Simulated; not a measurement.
System: HBOI, charge 0, doublet. HBOI (SMILES O[B]I, doublet).
B3LYP-D3(BJ)/def2-TZVP minimum from the program:
```
B
O 1 1.3215
H 2 0.9691 1 118.16
I 1 2.1674 2 126.47 3 0.00
```
Charge 0, spin multiplicity 2.

Wanted: atomisation energy (electronic, to ground-state atoms), in kcal/mol. UHF or UKS for unpaired electrons; spin-orbit terms are left out. Correlated methods leave the cores frozen (noble-gas shells, and filled d and f shells in the p block). Past Kr the def2 sets carry scalar-relativistic core potentials. CBS(X,Y): correlation extrapolated as X^-3, Hartree-Fock from the larger set. A bracket is a step between two methods taken in the basis named. Where a partner has so few electrons that a lower coupled-cluster level is exact, that level stands in. Spin-orbit terms, left out, reach several kcal/mol for Br and I, and more for heavier atoms.

CCSD(T)/CBS(def2-TZVPP,def2-QZVPP) + [CCSDT(Q) - CCSD(T)]/def2-SVP gives 308.0 kcal/mol.

Problem. How far off this value is PBE/def2-TZVPD, in which direction, and how far these levels: wB97M-V/def2-TZVPD, B2PLYP/def2-TZVPD, CCSD(T)/CBS(def2-TZVPP,def2-QZVPP)?

Solution. PBE gives 322.9 kcal/mol, 14.9 kcal/mol above it. Differences of the others: wB97M-V/def2-TZVPD -0.8; B2PLYP/def2-TZVPD -2.5; CCSD(T)/CBS(def2-TZVPP,def2-QZVPP) -0.6 kcal/mol.
